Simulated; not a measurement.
All-electron atom: Se2+ in [Ar] 3d10 4s1.75 4p2 4d0.25 (fractional occupations, a model configuration).

Calculated with a radial shooting solver on a logarithmic mesh with Libxc functionals: scalar-relativistic Kohn-Sham, Wu-Cohen GGA, spin-polarised, spherical densities, finite nucleus; open shells are filled with parallel spins first; Fermi nuclear charge, rms radius 4.14 fm.

Energy parts (eV):
| part | energy |
|---|---|
| total | -66071.852 |
| kinetic | 67421.941 |
| electron-nucleus | -158559.811 |
| Hartree | 27424.123 |
| exchange-correlation | -2358.105 |

Orbitals (lengths in bohr, moments of r in powers of bohr):
orbital  occ.  eigenvalue (eV)     <r^2>
1s up       1        -12526.71  0.002618
1s down     1        -12526.54  0.002618
2s up       1        -1630.829   0.04530
2s down     1        -1630.734   0.04530
2p up       3        -1437.922   0.03586
2p down     3        -1437.778   0.03586
3s up       1        -237.2837    0.3799
3s down     1        -237.0491    0.3794
3p up       3        -176.9387    0.4081
3p down     3        -176.6693    0.4070
3d up       5         -77.1927    0.4960
3d down     5         -76.8100    0.4884
4s up       1         -39.6049     3.204
4s down  0.75         -36.8905     3.182
4p up       2         -27.2918     4.366
4p down     0         -24.4828     4.460
4d up    0.25         -11.8873     10.45

The highest occupied level is 4d up at -11.887 eV. The configuration is held as typed, so some empty levels lie below it. The electron density at the nucleus is 4.025e+04 e/bohr^3 (large components only). The spin density at the nucleus is 7.362 e/bohr^3 (1s -0.174, 2s 0.085, 3s -0.055, 4s 7.507). Summed over all electrons, <r^2> = 25.37 bohr^2, which gives a Langevin (diamagnetic) susceptibility term of -20.1 x 10^-6 cm^3/mol.

Run time: the run behind this needed 0.2 s of wall time on one thread (processor not recorded).
